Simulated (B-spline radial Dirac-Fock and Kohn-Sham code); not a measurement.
In the model described below, an L1 (2s) vacancy in neutral berkelium in the configuration 1s2 2s2 2p6 3s2 3p6 3d10 4s2 4p6 4d10 4f14 5s2 5p6 5d10 5f7 6s2 6p6 6d2 7s2 (an excited configuration), lives for 0.039 fs, which corresponds to a natural width of 17.0 eV. Out of 1000 such holes, about 190 decay by emitting a photon, 674 by a Coster-Kronig transition that moves the hole within the L shell, and the rest by ordinary Auger emission. The strongest X-ray line is Lβ4 (L1-M2) at 19118.1 eV, with 36 % of the radiative rate. The strongest electron group is L1-L3M5 near 1553 eV, with 29 % of the non-radiative rate. The Coster-Kronig yields by final subshell (the deeper hole where both stay in the shell) are L2 0.045, L3 0.629. Independent-particle models tend to overestimate Coster-Kronig rates.

Method: a relativistic independent-particle model: LDA orbitals of the hole state, radiative multipoles to third order, Auger rates from the Coulomb interaction with a continuum orbital, Dirac-Fock energies. Computed with a radial finite-basis atomic code.
